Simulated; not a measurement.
**One step, two centres**

1,2-elimination, with the central atom changed down its group and all else kept; in the first member these bonds form or tighten: C–H; these break or loosen: B–C, H–N.

Gas-phase electronic energies, without zero-point energy, by CCSD(T) at an estimated basis limit (MP2 extrapolated from triple and quadruple zeta, plus CCSD(T) − MP2 in triple zeta); the program, def2-TZVPP and QZVPP, frozen cores, on PBE0-D4/def2-TZVP structures. Extrapolation: Hartree–Fock as exp(−7.88 √X), correlation as X^−2.97. All energies, in kcal/mol, count from the reactant; the end structure is reached by relaxing down from the saddle. Brackets give SMILES, or, where every atom is bracketed, only which atoms are joined. Steps whose reference was doubtful or whose search ended elsewhere are left out.

| reactants | products | saddle | end structure | saddle by PBE-D4/TZ |
| --- | --- | --- | --- | --- |
| C₂H₈BN ([CH3][CH2][BH][NH2]) | BNH₂ ([BH][NH]) + C₂H₆ (CC) | 80.07 | 30.71 | 72.18 |
| C₂H₈AlN ([CH3][CH2][AlH][NH2]) | AlNH₂ ([NH][AlH]) + C₂H₆ (CC) | ? | 57.33 | 64.48 |

Task: What is the height of the saddle for C₂H₈AlN ([CH3][CH2][AlH][NH2])? (An estimate is asked for; the value comes from the calculation.)

Result: By the calculation: 72.54 kcal/mol relative to the reactant, the lower of the two.

Task: How do the PBE-D4 saddles lie against the coupled-cluster estimate?

Result: Both lower, by 7.89 to 8.06 kcal/mol.

No T1 diagnostic of these runs exceeds 0.018.

For scale, one of the runs: CCSD(T)/def2-TZVPP, 247 basis functions, launched by `dft run in.yaml --threads 4 --pin off --events-out ev --progress --plain --max-ram 9574MiB`. Hardware: 4 CPU threads of an AMD EPYC 9R45, shared host. Wall time 28 s; peak host memory 5 GiB.
